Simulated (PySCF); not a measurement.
Values are calculated unless marked as measured or tabulated.
## SiGeH6NO

SiGeH6NO is a small molecule (built as: Si site whose three back bonds go to OGeH3, H, NH2), neutral, doublet. The structure, one conformer, was relaxed in the gas phase by PBE0-D3(BJ)/def2-SVP. No frequency run checks that it is a minimum.

SMILES: N[SiH][O][GeH3]

```xyz
10

Si   -0.433    0.629    1.399
O     0.711    1.076    0.279
Ge    1.245    0.190   -1.180
N    -1.582   -0.423    0.626
H     0.158   -0.213    2.502
H     1.585   -1.263   -0.803
H     0.125    0.235   -2.236
H     2.488    0.944   -1.676
H    -2.208   -0.067   -0.090
H    -2.048   -1.135    1.181
```
Atoms count from 1 in this order.

EPR values by unrestricted B3LYP, IGLO-III on N O Si, def2-TZVP-core on Ge, pcH-1 on H (-core: s and p functions uncontracted, three tight s functions added).

(1) Predict g and the largest hyperfine couplings. Where does the spin sit?

(2) How do the isotropic couplings move with BHandHLYP?

Answers

(1) g = 2.0010, 2.0019, 2.0029. The spin sits on Si1 (80 %, bonded to 1 N + 1 O + 1 H) by Mulliken populations.
| atom | isotope | isotropic (MHz) | dipolar, principal values (MHz) |
| --- | --- | --- | --- |
| Si1 | 29Si | -759.1 | -127.2, 62.7, 64.5 |
| H5 | 1H | 183.3 | -5.9, -1.1, 7.0 |
| O2 | 17O | -89.0 | -15.0, 7.0, 8.0 |
| N4 | 14N | 7.5 | -6.2, -5.9, 12.1 |
| Ge3 | 73Ge | -10.5 | -3.0, 1.4, 1.6 |
| H9 | 1H | -1.6 | -8.5, -4.0, 12.4 |

(2) Si1 -759.1 to -789.4 MHz, H5 183.3 to 183.8 MHz, O2 -89.0 to -84.1 MHz, N4 7.5 to 10.3 MHz.

Hyperfine couplings lack scalar relativity, which matters from Cu on.

Run times: two timed runs behind this (inputs of 10 atoms) took 94 s of wall time each, on one thread of Intel Xeon Platinum 8488C. The hosts were shared with other jobs, which can slow a run.
